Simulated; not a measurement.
Minus the highest occupied eigenvalue as an estimate of the ionisation energy, P to P14+. The LB94 potential has the -1/r tail that LDA and GGA lack but no energy functional. Method: non-relativistic Kohn-Sham, LB94 model potential, spin-polarised, spherical densities, point nucleus; open shells are filled with parallel spins first; computed with a radial shooting solver on a logarithmic mesh with Libxc functionals.

species	configuration	HOMO	-e(HOMO) (eV)	<r> (bohr)	IE, NIST (eV)	kind
P	[Ne] 3s2 3p3	3p up	10.033	2.34	10.487	exp.
P+	[Ne] 3s2 3p2	3p up	19.304	2.12	19.769	semi-emp.
P2+	[Ne] 3s2 3p1	3p up	29.906	1.95	30.203	exp.
P3+	[Ne] 3s2	3s	51.988	1.65	51.444	exp.
P4+	[Ne] 3s1	3s up	66.364	1.57	65.025	exp.
P5+	[Ne]	2p	216.11	0.479	220.43	semi-emp.
P6+	[He] 2s2 2p5	2p down	259.51	0.460	263.6	semi-emp.
P7+	[He] 2s2 2p4	2p down	305.00	0.442	309.6	semi-emp.
P8+	[He] 2s2 2p3	2p up	365.37	0.423	372.3	semi-emp.
P9+	[He] 2s2 2p2	2p up	417.84	0.409	424.4	semi-emp.
P10+	[He] 2s2 2p1	2p up	472.15	0.395	479.44	semi-emp.
P11+	[He] 2s2	2s	553.06	0.446	560.6	semi-emp.
P12+	[He] 2s1	2s up	607.38	0.437	611.74	theory
P13+	[He]	1s	2779.5	0.103	2816.9	theory
P14+	1s1	1s up	3026.9	0.100	3069.8	theory

Reference values: NIST Atomic Spectra Database (exp. = measured, semi-emp. = semi-empirical, theory = theoretical value adopted there). Open shells are spherical and high-spin; term and fine-structure splittings are not resolved.

Timing: 15 timed runs behind this took 0.02 to 3.6 s of wall time each (median 0.07 s), on one thread (processor not recorded).
